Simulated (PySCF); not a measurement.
Field gradients from PBE0/pcSseg-1 densities (PySCF, non-relativistic) at GFN2-xTB geometries, isolated species, one conformer each; χzz is the principal value of largest magnitude, with Q(14N) = 0.02044 b, Q(17O) = −0.0256 b. GFN2-xTB bond lengths can be off by several hundredths of an ångström, more for odd bonds, and the gradients follow them. A larger basis could move these couplings by a tenth or more.

(1) Rank these 14N sites by the size of the quadrupole coupling, smallest first.
A. N2 (imine nitrogen) in `[CH2:1]=[N:2][C@@H:3]1[CH:4]=[CH:5][C@H:6]1[NH:7][CH:8]=[O:9]`
B. N1 (hydrazine nitrogen) in `[NH2:1][NH:2][CH:3]1[CH2:4][CH2:5]1`
C. The nitrile nitrogen of `C[C@@]1(C#N)C[C@H]1[O-]`
D. N1 (nitrile nitrogen) in `[N:1]#[C:2][c:3]1[cH:4][cH:5][cH:6][c:7]([C:8]#[N:9])[c:10]1[C:11]#[N:12]`
E. The silicon-bound nitrogen of `N[SiH2]CCCF`
F. N4 (pyrrole-type nitrogen) in `[CH2:1]=[CH:2][CH2:3][n:4]1[cH:5][c:6]([Cl:7])[cH:8][n:9]1`

(2) These 17O couplings (χzz in MHz, η) are listed in rising order: (-11.15, 0.66); (-8.267, 0.69); (9.569, 0.05); (11.72, 0.40). Assign them to: the aldehyde oxygen of `Cc1[nH]cpc1C=O`; the amide oxygen of `C=N[C@@H]1C=C[C@H]1NC=O`; the alkoxide oxygen of `C[C@@]1(C#N)C[C@H]1[O-]`; the aryl ether oxygen of `COc1cnccp1`.

Results:

(1) F (3.328 MHz), C (3.530 MHz), E (4.544 MHz), D (4.897 MHz), A (5.470 MHz), B (6.458 MHz).

(2) -11.15 MHz, η 0.66: the aryl ether oxygen of `COc1cnccp1`; -8.267 MHz, η 0.69: the alkoxide oxygen of `C[C@@]1(C#N)C[C@H]1[O-]`; 9.569 MHz, η 0.05: the amide oxygen of `C=N[C@@H]1C=C[C@H]1NC=O`; 11.72 MHz, η 0.40: the aldehyde oxygen of `Cc1[nH]cpc1C=O`.

All sites together:

```
nucleus                                                                                                site  Vzz (au)     η  χzz (MHz)
    14N            N4 (pyrrole-type nitrogen) in [CH2:1]=[CH:2][CH2:3][n:4]1[cH:5][c:6]([Cl:7])[cH:8][n:9]1    -0.693  0.36     -3.328
    14N  N1 (nitrile nitrogen) in [N:1]#[C:2][c:3]1[cH:4][cH:5][cH:6][c:7]([C:8]#[N:9])[c:10]1[C:11]#[N:12]    -1.020  0.04     -4.897
    14N                N2 (imine nitrogen) in [CH2:1]=[N:2][C@@H:3]1[CH:4]=[CH:5][C@H:6]1[NH:7][CH:8]=[O:9]    -1.139  0.40     -5.470
    14N                                                           the silicon-bound nitrogen of N[SiH2]CCCF    -0.946  0.33     -4.544
    14N                                                     the nitrile nitrogen of C[C@@]1(C#N)C[C@H]1[O-]    -0.735  0.68     -3.530
    14N                                      N1 (hydrazine nitrogen) in [NH2:1][NH:2][CH:3]1[CH2:4][CH2:5]1    -1.345  0.48     -6.458
    17O                                                               the aldehyde oxygen of Cc1[nH]cpc1C=O    -1.948  0.40      11.72
    17O                                                         the amide oxygen of C=N[C@@H]1C=C[C@H]1NC=O    -1.591  0.05      9.569
    17O                                                      the alkoxide oxygen of C[C@@]1(C#N)C[C@H]1[O-]     1.374  0.69     -8.267
    17O                                                                 the aryl ether oxygen of COc1cnccp1     1.854  0.66     -11.15
```

Cost: 8 timed runs behind this (PBE0/pcSseg-1 NMR shielding; inputs of 13 to 17 atoms) took 7.6 to 52 s of wall time each (median 24 s), on one thread of various Arm Neoverse and Intel Xeon processors (where recorded). Some hosts were shared with other jobs.
